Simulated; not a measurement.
All-electron atom: neutral vanadium in [Ar] 3d3 4s2.

All-electron calculation, non-relativistic Kohn-Sham, Tao-Mo meta-GGA, spin-unpolarised, spherical densities, point nucleus; meta-GGA in the generalised Kohn-Sham scheme. Program: a radial shooting solver on a logarithmic mesh with Libxc functionals.

Energy parts (hartree):
total: -943.55821
kinetic: 942.78415
electron-nucleus: -2236.49286
Hartree: 394.93661
exchange-correlation: -44.78611

Orbitals (lengths in bohr, moments of r in powers of bohr; r(90%) holds 90 % of the orbital's charge):
orbital,occ.,eigenvalue (hartree),<r^2>,r(90%)
1s,2,-196.1345,0.006018,0.119
2s,2,-21.98154,0.1136,0.481
2p,6,-18.46764,0.09311,0.451
3s,2,-2.58069,1.050,1.43
3p,6,-1.62686,1.222,1.57
3d,3,-0.18769,2.853,2.58
4s,2,-0.17093,13.19,5.10

The highest occupied level is 4s at -4.651 eV. Virial ratio -V/T = 2.00082. The density falls to 0.001 e/bohr^3 at r = 4.76 bohr. Summed over all electrons, <r^2> = 45.17 bohr^2, which gives a Langevin (diamagnetic) susceptibility term of -35.8 x 10^-6 cm^3/mol.

Run time: the calculation behind this took 0.1 s (wall time) on one thread (processor not recorded).
